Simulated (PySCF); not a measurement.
Isomers of C5H12N2Si2, one GFN2-xTB conformer each. Single-point energies are computed at PBE0/pcSseg-1 (PySCF, gas phase, no added dispersion term), electronic only.

Question: Rank them by PBE0/pcSseg-1 energy, lowest first (kcal/mol).
A. `[CH:1]#[C:2][SiH2:3][N:4]([CH2:5][CH3:6])[SiH2:7][N:8]=[CH2:9]` with C2–Si3–N4–C5 38°, Si3–N4–C5–C6 78°, Si3–N4–Si7–N8 168°, N4–Si7–N8–C9 -124°
B. `[CH2:1]=[CH:2][CH2:3][Si@@H:4]([CH2:5][C:6]#[N:7])[SiH2:8][NH2:9]` with C1–C2–C3–Si4 -102°, C2–C3–Si4–C5 59°, C3–Si4–C5–C6 70°, C3–Si4–Si8–N9 -121°, Si4–Si8–N9–H 51° and -171°
C. `[CH3:1][SiH:2]([CH3:3])[n:4]1[cH:5][cH:6][c:7]([SiH3:8])[n:9]1` with C1–Si2–N4–C5 -49°
D. `[CH:1]#[C:2][CH2:3][N:4]([SiH2:5][CH3:6])[SiH2:7][N:8]=[CH2:9]` with C2–C3–N4–Si5 84°, C3–N4–Si5–C6 178°, C3–N4–Si7–N8 -151°, N4–Si7–N8–C9 -140°

Answer: C (0.0), B (15.9), A (41.7), D (48.3).

As drawn, the lowest has an aromatic ring and an N–N linkage, which the highest lacks; the highest has a C≡C bond and a C=N bond, which the lowest lacks. GFN2-xTB itself gives, in the same order: 0.0, 45.3, 29.0, 30.2. Both levels put the same isomer lowest; measured from each level's own lowest isomer, the values differ by up to 29.4 kcal/mol (C=CC[Si@@H](CC#N)[SiH2]N: 45.3 against 15.9).

Which frontier levels, dipoles and rotational constants go with these structures?

```json
{"SMILES": "C[SiH](C)n1ccc([SiH3])n1", "HOMO (eV, PBE0/pcSseg-1)": "-7.22", "LUMO (eV)": "0.16", "dipole (D)": "2.55", "A, B, C (MHz)": "2471, 627.9, 528.9"}
{"SMILES": "C=CC[Si@@H](CC#N)[SiH2]N", "HOMO (eV, PBE0/pcSseg-1)": "-7.25", "LUMO (eV)": "-0.61", "dipole (D)": "2.75", "A, B, C (MHz)": "1594, 778.6, 598.8"}
{"SMILES": "C#C[SiH2]N(CC)[SiH2]N=C", "HOMO (eV, PBE0/pcSseg-1)": "-6.82", "LUMO (eV)": "-0.91", "dipole (D)": "1.40", "A, B, C (MHz)": "2025, 630.3, 583.4"}
{"SMILES": "C#CCN([SiH2]C)[SiH2]N=C", "HOMO (eV, PBE0/pcSseg-1)": "-7.01", "LUMO (eV)": "-0.98", "dipole (D)": "1.73", "A, B, C (MHz)": "1615, 827.5, 616.6"}
```

Time and hardware: 4 timed runs behind this (PBE0/pcSseg-1 NMR shielding; inputs of 21 atoms) took 40 s to 1.9 min of wall time each, on one thread of Arm Neoverse N1 or Arm Neoverse V2. The hosts were shared with other jobs, which can slow a run.
